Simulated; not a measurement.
`N[CH](O)[Zn][OH]`. Total charge 0; spin multiplicity 1.

```
atom   x (Å)   y (Å)   z (Å)
  N1  -1.403   0.813   0.191
  C2  -0.486  -0.266   0.463
  O3   0.088  -0.074   1.754
 Zn4   0.966  -0.438  -0.855
  O5   2.269  -0.611  -2.057
  H6  -1.541   0.999  -0.790
  H7  -2.305   0.675   0.633
  H8  -0.983  -1.240   0.548
  H9   0.239   0.875   1.829
 H10   3.156  -0.735  -1.717
```

**Question.** List the harmonic frequencies (cm⁻¹, unscaled) at PBE0-D4/def2-TZVP. (Estimate.)

**Answer.** Computed: 75, 89, 109, 183, 245, 268, 372, 525, 558, 676, 720, 753, 985, 1087, 1151, 1249, 1323, 1412, 1650, 3004, 3517, 3642, 3825, 3912.

**Question.** Is this a minimum?

**Answer.** Yes, all 24 modes are real.

**Question.** Give the ideal-gas thermochemistry at 298.15 K and 1 bar (rigid rotor, harmonic oscillator; point group C1, symmetry number 1).

**Answer.** Zero-point energy 187.4 kJ/mol; H(298) − E = 210.4 kJ/mol; entropy 365.9 J/(mol·K), of which translation 169.4, rotation 112.7, vibration 83.8; G(298) − E = 101.3 kJ/mol. Modes under 100 cm⁻¹ are hindered rotations or soft bends, so the harmonic entropy is rough.

**Question.** And at 400, 500, 600, 800 and 1000 K?

**Answer.** 
| T (K) | H − E (kJ/mol) | S (J/mol/K) | G − E (kJ/mol) |
| --- | --- | --- | --- |
| 400 | 222.7 | 401.4 | 62.1 |
| 500 | 236.4 | 431.8 | 20.4 |
| 600 | 251.2 | 458.9 | -24.1 |
| 800 | 283.6 | 505.4 | -120.7 |
| 1000 | 318.7 | 544.5 | -225.8 |

Wall-clock times of runs on this molecule (10 atoms): PBE0-D4/def2-TZVP relaxation, 2.3 min; PBE0-D4/def2-TZVP vibrational analysis, 3 min. They ran on 4 threads of Arm Neoverse V1. The hosts were shared, and the program was a development build.
